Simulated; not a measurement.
Pa XXI, 71 electrons, occupied as [Xe] 4f14 5d2 6s1 (not the ground configuration).

Method: scalar-relativistic Kohn-Sham, LDA (Slater exchange, Perdew-Wang correlation), spin-unpolarised, spherical densities, point nucleus; computed with a radial shooting solver on a logarithmic mesh with Libxc functionals.

Energy parts (eV):
| part | energy |
|---|---|
| total | -736029.53 |
| kinetic | 863262.55 |
| electron-nucleus | -1830020.39 |
| Hartree | 242472.60 |
| exchange-correlation | -11744.29 |

Orbitals (lengths in bohr, moments of r in powers of bohr; <r^-3> diverges for s and p1/2; r(max) is where P^2 peaks; r(90%) holds 90 % of the orbital's charge):
| orbital | occ. | eigenvalue (eV) | <r^-3> | <r^2> | r(90%) | r(max) |
|---|---|---|---|---|---|---|
| 1s | 2 | -113421.1 | - | 0.0002697 | 0.0257 | 0.008280 |
| 2s | 2 | -21484.94 | - | 0.004037 | 0.0909 | 0.04911 |
| 2p | 6 | -17986.63 | 45360 | 0.003592 | 0.0885 | 0.04185 |
| 3s | 2 | -5731.464 | - | 0.02585 | 0.221 | 0.1389 |
| 3p | 6 | -4757.914 | 10970 | 0.02761 | 0.231 | 0.1414 |
| 3d | 10 | -3901.925 | 1232 | 0.02295 | 0.217 | 0.1154 |
| 4s | 2 | -1768.551 | - | 0.1191 | 0.465 | 0.3091 |
| 4p | 6 | -1449.188 | 2892 | 0.1384 | 0.504 | 0.3298 |
| 4d | 10 | -1124.285 | 296.5 | 0.1503 | 0.534 | 0.3325 |
| 4f | 14 | -778.4025 | 66.56 | 0.1481 | 0.551 | 0.2883 |
| 5s | 2 | -699.6815 | - | 0.4778 | 0.917 | 0.6332 |
| 5p | 6 | -593.1139 | 788.2 | 0.5781 | 1.01 | 0.6948 |
| 5d | 2 | -476.4973 | 75.33 | 0.7115 | 1.13 | 0.7627 |
| 6s | 1 | -369.4855 | - | 1.491 | 1.60 | 1.170 |

The highest occupied level is 6s at -369.49 eV. Summed over all electrons, <r^2> = 12.46 bohr^2, which gives a Langevin (diamagnetic) susceptibility term of -9.87 x 10^-6 cm^3/mol. The density falls to 0.001 e/bohr^3 at r = 2.04 bohr.

Run time: the run behind this needed 0.16 s of wall time on one thread (processor not recorded).
